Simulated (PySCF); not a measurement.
These are TPSSh-D3(BJ)/def2-TZVP // TPSS-D3(BJ)/def2-SVP (PySCF) values and carry that method's errors. Gas-phase values, no solvent. 

Reference species: [Cu(CO)(CH3)] (neutral, multiplicity 1).

```
Property                                     Value
----------------------------------------  --------
LUMO                                      -2.68 eV
coordination number                              2
charge on the central atom (meta-Löwdin)    0.53 e
charge on the central atom (Mulliken)      -0.09 e
```

After one change: the LUMO goes up by 0.16 eV; the coordination number stays essentially unchanged; the charge on the central atom (meta-Löwdin) rises by 0.03 e; the charge on the central atom (Mulliken) hardly moves.

Task: Which change was made? The new species is one of these.
A) [Cu(H2O)(CN)]
B) [Cu(C2H4)(CH3)]
C) [Cu(CNH)(CN)]
D) [Cu(H2O)(OH)]

Result: C, [Cu(CNH)(CN)]
